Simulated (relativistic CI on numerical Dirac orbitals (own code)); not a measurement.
**Slater and spin-orbit integrals, Ac73+**

Calculated at this level of theory: Dirac-Coulomb-Breit CI, orbitals from a KLI potential per configuration, model QED, unscaled Slater integrals (own radial code, finite nucleus).

Slater integrals F^k, G^k are unscaled and averaged over j, outside the closed core [Ne]; ζ comes from projecting the Hamiltonian with its Breit term on Σ l·s of the shell.

- 3s²3p⁴: F^2(3p,3p) = 665830, ζ(3p) = 4.6877e+06 cm⁻¹; <r>(3p) = 0.1447, <r^2>(3p) = 0.02438 (bohr units).
- 3s²3p³3d: F^2(3p,3p) = 665560, ζ(3p) = 4.686e+06, F^2(3p,3d) = 675930, G^1(3p,3d) = 702320, G^3(3p,3d) = 473220, ζ(3d) = 604600 cm⁻¹; <r>(3p) = 0.1448, <r^2>(3p) = 0.0244, <r>(3d) = 0.1298, <r^2>(3d) = 0.01945 (bohr units).
- 3s3p⁵: G^1(3s,3p) = 857800, ζ(3p) = 4.6879e+06 cm⁻¹; <r>(3s) = 0.1449, <r^2>(3s) = 0.02411, <r>(3p) = 0.1447, <r^2>(3p) = 0.0244 (bohr units).

Averages of the first 10 configurations, taken without configuration mixing, which lowers the lowest level and can move excited configurations by several eV; other configurations of the list can lie among them:

```tsv
Configuration	Parity	States	Average energy above the lowest level (eV)
3s²3p⁴	even	15	591.5
3s²3p³3d	odd	200	1302.2
3s3p⁵	odd	12	1446.4
3p⁶	even	1	2331.0
3s3p⁴3d	even	300	2144.1
3s3p³3d²	odd	1800	2853.2
3p⁵3d	odd	60	3015.9
3s²3p²3d4p	odd	900	5697.2
3s²3p³4s	odd	40	4649.8
3s3p³3d4s	odd	800	6191.3
```

The run behind this took 2.4 s (wall time) on one thread of Intel Xeon Platinum 8375C (Ice Lake). The host was shared, so the time is rough.
